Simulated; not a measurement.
Born–Oppenheimer molecular dynamics of BF$_{2}$H$_{6}$NO (11 atoms, charge 0, multiplicity 1). It starts at the highest image of a converged band, a first-order saddle point between two minima.

These are results of RKS PBE0-D4/def2-SVP, not measurements.

```json
{
 "ensemble": "NVE (velocity Verlet)",
 "time step": "0.5 fs",
 "steps asked": "200",
 "starting velocities drawn for": "100 K",
 "seed": "2314"
}
```

Frames 0.5 fs apart, positions in Å, forces in eV/Å.

Velocities at 5.0 fs (Å/ps):

```
B -0.46 -0.89 0.31
H 2.23 4.14 2.26
F -1.98 -0.45 0.01
F 2.64 0.19 -0.34
H 1.54 -6.78 -4.13
N 0.17 1.65 -2.36
H 8.14 9.01 5.54
O -0.97 -1.24 2.42
H 0.13 -10.50 -0.22
H -5.43 11.44 -0.25
H -0.99 3.79 -6.01
```

```xyz
11
Properties=species:S:1:pos:R:3:forces:R:3 time_fs=5.0 energy_less_start_eV=0.061 T=48
B -0.395 -0.914 -0.341 0.50 0.13 -0.44
H 1.037 -0.924 -0.333 0.14 0.34 0.06
F -0.607 -1.637 -1.477 -0.17 0.07 0.06
F -0.724 -1.506 0.822 -0.29 -0.24 0.51
H 0.329 1.124 0.308 0.26 -0.30 0.18
N -0.837 0.552 -0.398 0.03 0.09 0.02
H 1.364 -0.105 0.183 -0.57 0.15 0.24
O 1.338 1.020 0.762 -0.15 0.02 -0.87
H -0.971 0.829 -1.369 0.11 0.14 -0.04
H -1.734 0.719 0.069 0.22 -0.21 0.02
H 1.232 0.895 1.708 -0.09 -0.17 0.25
11
Properties=species:S:1:pos:R:3:forces:R:3 time_fs=5.5 energy_less_start_eV=0.065 T=44
B -0.396 -0.915 -0.341 0.53 0.15 -0.45
H 1.038 -0.922 -0.332 0.12 0.33 0.05
F -0.608 -1.637 -1.477 -0.17 0.07 0.07
F -0.722 -1.506 0.822 -0.30 -0.26 0.54
H 0.331 1.120 0.306 0.21 -0.27 0.16
N -0.837 0.553 -0.399 -0.06 0.06 0.20
H 1.367 -0.101 0.186 -0.57 0.14 0.25
O 1.338 1.020 0.763 -0.09 0.05 -1.08
H -0.971 0.824 -1.369 0.09 0.19 -0.15
H -1.736 0.725 0.069 0.35 -0.24 -0.05
H 1.231 0.896 1.706 -0.12 -0.20 0.47
11
Properties=species:S:1:pos:R:3:forces:R:3 time_fs=6.0 energy_less_start_eV=0.068 T=42
B -0.396 -0.915 -0.341 0.56 0.17 -0.46
H 1.039 -0.918 -0.331 0.09 0.31 0.04
F -0.609 -1.637 -1.477 -0.17 0.07 0.07
F -0.721 -1.506 0.822 -0.32 -0.27 0.56
H 0.332 1.116 0.305 0.15 -0.23 0.15
N -0.837 0.554 -0.400 -0.12 0.02 0.34
H 1.369 -0.096 0.190 -0.55 0.13 0.25
O 1.337 1.019 0.764 -0.04 0.07 -1.22
H -0.970 0.819 -1.369 0.08 0.23 -0.24
H -1.738 0.730 0.068 0.44 -0.27 -0.10
H 1.230 0.898 1.704 -0.13 -0.23 0.62
11
Properties=species:S:1:pos:R:3:forces:R:3 time_fs=6.5 energy_less_start_eV=0.068 T=42
B -0.396 -0.916 -0.341 0.59 0.19 -0.47
H 1.041 -0.914 -0.329 0.05 0.28 0.02
F -0.610 -1.637 -1.476 -0.17 0.07 0.07
F -0.720 -1.506 0.822 -0.33 -0.27 0.58
H 0.334 1.111 0.304 0.09 -0.18 0.13
N -0.837 0.554 -0.401 -0.14 -0.02 0.42
H 1.370 -0.090 0.194 -0.52 0.11 0.26
O 1.337 1.018 0.765 0.01 0.08 -1.26
H -0.970 0.815 -1.371 0.07 0.25 -0.30
H -1.738 0.734 0.068 0.49 -0.29 -0.13
H 1.229 0.898 1.704 -0.14 -0.24 0.67
11
Properties=species:S:1:pos:R:3:forces:R:3 time_fs=7.0 energy_less_start_eV=0.064 T=45
B -0.395 -0.916 -0.341 0.61 0.21 -0.47
H 1.043 -0.910 -0.328 0.01 0.25 0.00
F -0.611 -1.638 -1.476 -0.16 0.07 0.07
F -0.719 -1.506 0.822 -0.33 -0.28 0.58
H 0.336 1.105 0.303 0.01 -0.13 0.11
N -0.837 0.555 -0.402 -0.12 -0.06 0.44
H 1.370 -0.085 0.199 -0.49 0.10 0.25
O 1.336 1.018 0.766 0.05 0.08 -1.18
H -0.969 0.812 -1.373 0.06 0.27 -0.32
H -1.738 0.737 0.067 0.50 -0.29 -0.13
H 1.227 0.898 1.706 -0.14 -0.23 0.62
11
Properties=species:S:1:pos:R:3:forces:R:3 time_fs=7.5 energy_less_start_eV=0.059 T=50
B -0.395 -0.916 -0.341 0.64 0.23 -0.46
H 1.045 -0.904 -0.326 -0.04 0.21 -0.03
F -0.612 -1.638 -1.476 -0.16 0.07 0.07
F -0.717 -1.506 0.822 -0.34 -0.28 0.59
H 0.338 1.099 0.303 -0.07 -0.07 0.09
N -0.837 0.556 -0.403 -0.06 -0.09 0.40
H 1.368 -0.079 0.204 -0.44 0.08 0.25
O 1.336 1.017 0.766 0.08 0.07 -0.99
H -0.968 0.809 -1.375 0.06 0.28 -0.29
H -1.736 0.740 0.066 0.45 -0.28 -0.11
H 1.225 0.898 1.708 -0.12 -0.21 0.48
11
Properties=species:S:1:pos:R:3:forces:R:3 time_fs=8.0 energy_less_start_eV=0.052 T=55
B -0.395 -0.916 -0.342 0.67 0.24 -0.44
H 1.047 -0.899 -0.325 -0.09 0.16 -0.05
F -0.613 -1.638 -1.476 -0.16 0.07 0.07
F -0.716 -1.506 0.822 -0.34 -0.27 0.58
H 0.340 1.094 0.302 -0.15 0.00 0.06
N -0.837 0.557 -0.404 0.04 -0.13 0.30
H 1.365 -0.073 0.210 -0.38 0.06 0.24
O 1.335 1.017 0.766 0.10 0.05 -0.73
H -0.967 0.807 -1.378 0.06 0.27 -0.22
H -1.733 0.742 0.065 0.36 -0.26 -0.08
H 1.223 0.897 1.713 -0.10 -0.18 0.26
11
Properties=species:S:1:pos:R:3:forces:R:3 time_fs=8.5 energy_less_start_eV=0.047 T=60
B -0.394 -0.917 -0.342 0.70 0.25 -0.43
H 1.049 -0.893 -0.324 -0.15 0.11 -0.07
F -0.614 -1.638 -1.476 -0.15 0.07 0.07
F -0.715 -1.506 0.822 -0.35 -0.26 0.57
H 0.342 1.088 0.302 -0.24 0.06 0.03
N -0.837 0.558 -0.405 0.17 -0.17 0.15
H 1.361 -0.067 0.217 -0.32 0.04 0.23
O 1.335 1.016 0.767 0.11 0.02 -0.43
H -0.966 0.805 -1.382 0.07 0.25 -0.12
H -1.729 0.744 0.063 0.23 -0.24 -0.02
H 1.221 0.896 1.717 -0.07 -0.15 0.01
11
Properties=species:S:1:pos:R:3:forces:R:3 time_fs=9.0 energy_less_start_eV=0.043 T=63
B -0.393 -0.917 -0.343 0.73 0.26 -0.40
H 1.050 -0.886 -0.323 -0.20 0.05 -0.10
F -0.615 -1.638 -1.476 -0.15 0.07 0.06
F -0.714 -1.506 0.823 -0.35 -0.25 0.56
H 0.343 1.082 0.302 -0.32 0.13 0.00
N -0.837 0.559 -0.406 0.32 -0.20 -0.02
H 1.357 -0.060 0.224 -0.25 0.02 0.22
O 1.334 1.016 0.767 0.11 0.00 -0.13
H -0.964 0.804 -1.386 0.08 0.23 0.00
H -1.725 0.745 0.062 0.07 -0.20 0.05
H 1.218 0.894 1.722 -0.04 -0.11 -0.24
11
Properties=species:S:1:pos:R:3:forces:R:3 time_fs=9.5 energy_less_start_eV=0.042 T=64
B -0.392 -0.917 -0.344 0.77 0.26 -0.37
H 1.051 -0.880 -0.322 -0.26 0.00 -0.13
F -0.617 -1.638 -1.476 -0.15 0.06 0.05
F -0.713 -1.506 0.823 -0.35 -0.24 0.54
H 0.343 1.077 0.302 -0.40 0.19 -0.03
N -0.836 0.559 -0.406 0.48 -0.23 -0.20
H 1.352 -0.054 0.232 -0.17 0.00 0.20
O 1.334 1.015 0.767 0.11 -0.01 0.15
H -0.963 0.804 -1.390 0.09 0.21 0.12
H -1.721 0.745 0.060 -0.10 -0.16 0.12
H 1.216 0.892 1.726 -0.01 -0.08 -0.46
11
Properties=species:S:1:pos:R:3:forces:R:3 time_fs=10.0 energy_less_start_eV=0.043 T=64
B -0.391 -0.917 -0.344 0.81 0.25 -0.34
H 1.051 -0.873 -0.321 -0.32 -0.06 -0.15
F -0.618 -1.639 -1.476 -0.15 0.06 0.04
F -0.712 -1.507 0.824 -0.35 -0.22 0.51
H 0.343 1.072 0.302 -0.48 0.24 -0.07
N -0.836 0.560 -0.407 0.63 -0.25 -0.35
H 1.347 -0.048 0.240 -0.10 -0.02 0.18
O 1.333 1.014 0.767 0.10 -0.03 0.36
H -0.961 0.804 -1.394 0.09 0.19 0.23
H -1.716 0.746 0.059 -0.25 -0.12 0.19
H 1.213 0.890 1.730 0.01 -0.05 -0.61
11
Properties=species:S:1:pos:R:3:forces:R:3 time_fs=10.5 energy_less_start_eV=0.042 T=64
B -0.390 -0.917 -0.345 0.86 0.24 -0.30
H 1.050 -0.867 -0.321 -0.37 -0.11 -0.17
F -0.619 -1.639 -1.476 -0.16 0.05 0.03
F -0.712 -1.507 0.824 -0.35 -0.20 0.48
H 0.341 1.067 0.301 -0.54 0.28 -0.11
N -0.836 0.561 -0.408 0.76 -0.26 -0.47
H 1.341 -0.041 0.249 -0.03 -0.03 0.16
O 1.333 1.014 0.767 0.08 -0.03 0.50
H -0.959 0.804 -1.397 0.10 0.17 0.33
H -1.713 0.745 0.058 -0.38 -0.09 0.24
H 1.210 0.887 1.731 0.03 -0.03 -0.69
```

Of the whole run (100 fs, mean temperature of the second half 608 K): The conserved energy stayed within 0.88 meV per atom of its start (net change 0.13 meV per atom), so the integration is sound. The kinetic energy rose, since the run started high on the potential surface and went downhill. It ends in pieces (BF2H4N + H2O), so much of that is their flight and rotation, not heat. A run of 0.1 ps of so small a system gives no equilibrium averages. The orbitals stay closed-shell, which can raise the energy where a bond breaks towards radicals; this wasn't checked here.

Time of the run: 8.8 min on 2 threads of Intel(R) Xeon(R) Platinum 8488C (Sapphire Rapids), with other jobs on the host, peak memory 0.23 GiB.
